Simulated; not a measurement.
The numbers below are computed, except where a source is named.
Br4+, 31 electrons, occupied as [Ar] 3d10 4s2 4p1 (the NIST ground configuration).

Code: a radial shooting solver on a logarithmic mesh with Libxc functionals. Model: scalar-relativistic Kohn-Sham, Wu-Cohen GGA, spin-polarised, spherical densities, point nucleus; open shells are filled with parallel spins first.

Energy parts (hartree):
total: -2601.65636
kinetic: 2658.11858
electron-nucleus: -6212.99565
Hartree: 1043.22249
exchange-correlation: -90.00179

Orbitals (lengths in bohr, moments of r in powers of bohr):
orbital  occ.  eigenvalue (hartree)      <r>     <r^2>
1s up       1             -491.3755  0.04276  0.002462
1s down     1             -491.3719  0.04276  0.002462
2s up       1             -65.68429   0.1896   0.04238
2s down     1             -65.68239   0.1896   0.04238
2p up       3             -58.19492   0.1654   0.03350
2p down     3             -58.19176   0.1654   0.03350
3s up       1             -10.72680   0.5512    0.3495
3s down     1             -10.72179   0.5510    0.3492
3p up       3              -8.35947   0.5634    0.3717
3p down     3              -8.35370   0.5631    0.3712
3d up       5              -4.43562   0.5862    0.4245
3d down     5              -4.42804   0.5847    0.4219
4s up       1              -2.50386    1.504     2.549
4s down     1              -2.44977    1.500     2.541
4p up       1              -1.95086    1.684     3.212
4p down     0              -1.89472    1.686     3.226
4d up       0              -1.17395    2.210     5.585
4d down     0              -1.12411    2.243     5.762
5s up       0              -1.01666    3.195     11.40

The highest occupied level is 4p up at -53.086 eV. Summed over all electrons, <r^2> = 15.75 bohr^2, which gives a Langevin (diamagnetic) susceptibility term of -12.5 x 10^-6 cm^3/mol. The density falls to 0.001 e/bohr^3 at r = 3.03 bohr. For comparison, the ionisation energy in NIST's Atomic Spectra Database is 59.60 eV (measured). In exact Kohn-Sham theory the highest level is minus the ionisation energy, but local and semilocal functionals leave it too shallow, through self-interaction and a potential that decays too fast; potentials with the right tail come closer. Spin moment in Bohr magnetons: 1.

Timing: the calculation behind this took 0.16 s on one thread (processor not recorded).
